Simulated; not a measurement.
A nudged elastic band was laid between two geometries of AlBH₅NS (9 atoms, charge 0, multiplicity 1).

These are results of an electronic-structure code, RKS B3LYP-D4/def2-SVP, not measurements.

- movable images: 9
- climbing image: yes
- spring: 5.0 eV/Å²
- optimiser: quadratic models (default)
- start path: IDPP
- force threshold: 0.03 eV/Å
- iteration limit: 60
- end points: relaxed

First end point:

```xyz
9
Properties=species:S:1:pos:R:3
B -1.790 0.888 0.043
S -0.999 0.416 1.579
Al 0.938 -0.450 0.892
N 1.284 -0.664 -0.827
H -2.881 1.389 0.124
H -1.270 0.725 -1.033
H 1.988 -0.879 1.984
H 2.152 -1.051 -1.185
H 0.665 -0.421 -1.594
```

Last end point:

```xyz
9
Properties=species:S:1:pos:R:3
B -1.791 0.884 0.043
S -1.017 0.382 1.577
Al 0.935 -0.456 0.893
N 1.288 -0.656 -0.827
H -1.256 0.750 -1.030
H -2.886 1.377 0.121
H 1.986 -0.880 1.985
H 2.162 -1.030 -1.185
H 0.668 -0.416 -1.594
```

Problem. Which bonds break or form, and what moves?

Solution. No bond is made or broken. The dihedral H6–B1–S2–Al3 goes from -1 to 180°. The two ends are copies of one structure, up to a mirror image or an exchange of like atoms.

Problem. What energy profile does the band end with?

Solution. The forces met the threshold. The highest image is number 5 of 0 to 10, 41.2 kJ/mol above the ends, which have the same energy within 2 meV. A vibrational analysis at the climbing image gives one clearly imaginary mode, 358i cm⁻¹: a first-order saddle point.

```
image  path coordinate (Å)  energy (kJ/mol)  dihedral H6–B1–S2–Al3 (°)
    0                 0.00              0.0                         -1
    1                 0.52              0.0                          2
    2                 1.04              4.8                         21
    3                 1.55             17.9                         44
    4                 2.07             33.6                         68
    5                 2.59             41.2                         93
    6                 3.10             33.7                        117
    7                 3.60             18.0                        141
    8                 4.11              5.1                        162
    9                 4.61              0.4                        177
   10                 5.12              0.0                        180
```

Problem. What is the geometry of the highest image?

Solution. 
```xyz
9
Properties=species:S:1:pos:R:3
B -1.900 0.079 -0.244
S -1.288 -0.796 1.233
Al 0.861 -0.427 0.967
N 1.465 0.245 -0.556
H -2.162 1.254 -0.180
H -2.074 -0.525 -1.274
H 1.823 -0.779 2.157
H 2.439 0.483 -0.721
H 0.925 0.420 -1.398
```

Problem. What are the harmonic wavenumbers there?

Solution. 358i, 11, 103, 206, 302, 433, 461, 494, 565, 728, 770, 820, 833, 985, 1211, 1532, 1984, 2561, 2664, 3566, 3651 cm⁻¹.

Time of the run: 2.5 min on 1 thread of AMD EPYC 9R45 96-Core Processor (Zen 5), on a shared host, peak memory 0.2 GiB.
